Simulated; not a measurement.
Q: All-electron atom: the lawrencium ion Lr28+ in [Xe] 4f14 5d7 (the NIST ground configuration). Method: Dirac Kohn-Sham, PBE, spin-unpolarised, spherical densities, finite nucleus; open shells fill j = l - 1/2 first; Fermi nuclear charge, rms radius 5.95 fm (estimated from 0.836 A^(1/3) + 0.57 fm); computed with a radial shooting solver on a logarithmic mesh with Libxc functionals. Some entries of the table are withheld. Estimate them.

orbital  occ.  eigenvalue (eV)  <1/r> (bohr^-1)
1s1/2       2        -154030.6            152.6
2s1/2       2        -30718.50            39.72
2p1/2       2        -29820.68            39.87
2p3/2       4        -22990.90            26.01
3s1/2       2        -8595.300            14.22
3p1/2       2        -8171.468              (1)
3p3/2       4        -6549.978              (2)
3d3/2       4        -5885.485            10.39
3d5/2       6        -5581.498            9.742
4s1/2       2        -2874.757            6.121
4p1/2       2              (3)            6.024
4p3/2       4              (4)            4.765
4d3/2       4        -1909.246            4.599
4d5/2       6        -1830.164            4.372
4f5/2       6              (5)            4.152
4f7/2       8              (6)            4.068
5s1/2       2        -1212.422            2.901
5p1/2       2        -1125.045            2.810
5p3/2       4        -990.2420            2.358
5d3/2       4              (7)              (8)
5d5/2       3              (9)             (10)

A: 
(1) 3p1/2 <1/r> (bohr^-1): 14.17
(2) 3p3/2 <1/r> (bohr^-1): 10.48
(3) 4p1/2 eigenvalue (eV): -2674.524
(4) 4p3/2 eigenvalue (eV): -2223.824
(5) 4f5/2 eigenvalue (eV): -1417.616
(6) 4f7/2 eigenvalue (eV): -1394.947
(7) 5d3/2 eigenvalue (eV): -856.9774
(8) 5d3/2 <1/r> (bohr^-1): 2.208
(9) 5d5/2 eigenvalue (eV): -834.2132
(10) 5d5/2 <1/r> (bohr^-1): 2.129

Timing: the run behind this took 0.16 s (wall time) on one thread (processor not recorded).
